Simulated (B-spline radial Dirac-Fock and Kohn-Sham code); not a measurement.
## Compton profile of Bh³³⁺

System: bohrium as Bh³³⁺ in the configuration [Xe] 4f14 5d6 (predicted ground configuration).

Calculated with a B-spline atomic structure program, using the impulse approximation on configuration-average Dirac-Fock orbitals. pz is in atomic units of momentum; subshell profiles are per electron, for a selection of subshells; open shells are spread over both j values by their weights.

```
 pz   J total   J 2p3/2   J 4d5/2   J 4f5/2   J 5d5/2
  0     3.616    0.0128    0.0473    0.0353    0.0908
0.4     3.607    0.0128    0.0473    0.0353    0.0908
0.5     3.602    0.0128    0.0473    0.0353    0.0908
0.6     3.596    0.0128    0.0473    0.0353    0.0908
0.8     3.580    0.0128    0.0473    0.0353    0.0908
  1     3.559    0.0128    0.0473    0.0353    0.0908
1.2     3.533    0.0128    0.0473    0.0353    0.0907
1.4     3.501    0.0128    0.0473    0.0353    0.0906
1.6     3.464    0.0128    0.0473    0.0353    0.0904
1.8     3.421    0.0128    0.0473    0.0353    0.0900
  2     3.372    0.0128    0.0473    0.0353    0.0895
2.5     3.225    0.0128    0.0472    0.0353    0.0867
  3     3.048    0.0128    0.0471    0.0353    0.0815
  4     2.649    0.0128    0.0464    0.0353    0.0630
  5     2.277    0.0128    0.0446    0.0350    0.0396
  7     1.768    0.0127    0.0369    0.0335    0.0110
 10     1.254    0.0126    0.0197    0.0270   0.00700
 15    0.6651    0.0121   0.00399    0.0129   0.00224
 20    0.3913    0.0111   0.00222   0.00482  0.000634
 30    0.1651   0.00809   0.00152  0.000591  0.000471
 40   0.08247   0.00508  0.000556  8.29e-05  0.000183
 60   0.02811   0.00163  5.82e-05  3.06e-06  1.95e-05
100  0.007236  0.000174  1.42e-06    < 1e-6    < 1e-6
```

J(0) = 3.616. The 5p3/2 subshell gives the largest part, 13 %.

Mean momentum ⟨p⟩ by subshell (a.u.): 1s1/2 155, 2s1/2 54.8, 2p1/2 70.1, 2p3/2 49.5, 3s1/2 26.1, 3p1/2 31.0, 3p3/2 24.9, 3d3/2 29.8, 3d5/2 28.3, 4s1/2 14.2, 4p1/2 16.0, 4p3/2 13.6, 4d3/2 15.3, 4d5/2 14.7, 4f5/2 16.5, 4f7/2 16.2, 5s1/2 8.05, 5p1/2 8.77, 5p3/2 7.80, 5d3/2 8.44, 5d5/2 8.20.
